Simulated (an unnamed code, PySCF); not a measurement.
Molecule: AlH, net charge 0, triplet state. SMILES: [AlH]
Geometry: optimised at B3LYP-D3(BJ)/def2-TZVP (unnamed code).

Quantity: vertical ionisation energy (to the doublet state of charge +1; each state is the SCF solution reached for its spin), in eV. Conventions: valence correlation only, UHF/UKS for unpaired electrons, spin-orbit terms neglected. Non-relativistic. CBS marks a two-point X^-3 extrapolation of the correlation energy; Hartree-Fock from the larger set. [CCSD(T)-MP2]/basis is that difference in the basis named.

```csv
level,program,vertical ionisation energy (eV)
HF/aug-cc-pV(T+d)Z,unnamed code,6.07
HF/def2-QZVPPD,unnamed code,6.08
M06-2X/def2-TZVPD,PySCF,?
MP2/aug-cc-pV(Q+d)Z,unnamed code,6.33
CCSD/aug-cc-pV(D+d)Z,unnamed code,6.31
CCSD/def2-SVPD,unnamed code,6.30
"CCSD/CBS(def2-TZVPPD,def2-QZVPPD)",unnamed code,?
"RI-MP2/CBS(def2-TZVPPD,def2-QZVPPD)+[CCSD(T)-MP2]/def2-SVPD",unnamed code,6.39
"RI-MP2/CBS(def2-TZVPPD,def2-QZVPPD)+[CCSD(T)-MP2]/def2-TZVPPD",unnamed code,6.41
"CCSD(T)/CBS(aug-cc-pV(T+d)Z,aug-cc-pV(Q+d)Z)",unnamed code,?
```

Complete the blanks.


- M06-2X/def2-TZVPD, vertical ionisation energy (eV): 6.21
- CCSD/CBS(def2-TZVPPD,def2-QZVPPD), vertical ionisation energy (eV): 6.38
- CCSD(T)/CBS(aug-cc-pV(T+d)Z,aug-cc-pV(Q+d)Z), vertical ionisation energy (eV): 6.40
